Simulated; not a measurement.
`BSC(O)OC` and `COC(O)S` differ in one atom or group.

PBE0-D4/def2-TZVP geometries, multiplicity 1. Each molecule was computed in one conformer, which needn't be the lowest.

```tsv
property	`BSC(O)OC`
HOMO energy (ωB97M-V/def2-TZVPP) / eV	-10.07
HOMO–LUMO gap (ωB97M-V/def2-TZVPP) / eV	10.81
LUMO energy (PBE0/def2-TZVPP) / eV	-1.18
HOMO energy (B3LYP/def2-TZVPP) / eV	-7.64
LUMO energy (PBE/def2-TZVPP) / eV	-2.09
HOMO–LUMO gap (PBE0/def2-TZVPP) / eV	6.67
```

(1) What does the change do to each property? (Estimate.)

Results:

(1) Computed: 
```csv
property,`COC(O)S`,shift
HOMO energy (ωB97M-V/def2-TZVPP) / eV,-9.49,0.58
HOMO–LUMO gap (ωB97M-V/def2-TZVPP) / eV,11.76,0.95
LUMO energy (PBE0/def2-TZVPP) / eV,0.43,1.61
HOMO energy (B3LYP/def2-TZVPP) / eV,-6.98,0.66
LUMO energy (PBE/def2-TZVPP) / eV,-0.56,1.53
HOMO–LUMO gap (PBE0/def2-TZVPP) / eV,7.66,0.99
```

With PBE0 the HOMO rises by 0.62 eV and the LUMO rises by 1.61 eV, so the gap widens by about 0.99 eV. PBE moves the HOMO by 0.57 eV and ωB97M-V by 0.58 eV.

B3LYP here is the variant with VWN-RPA as its local correlation; programs differ in this.

Positive LUMOs are unbound, so they and the gaps depend on the basis.

Wall times of runs on species here: PBE0-D4/def2-TZVP relaxation (2 runs), 16 to 30 s each. They ran on 2 to 4 threads of AMD EPYC 7R13 or Intel Xeon 6975P-C, plus one NVIDIA H100 GPU for one of the runs. Shared hosts and GPUs; development build.
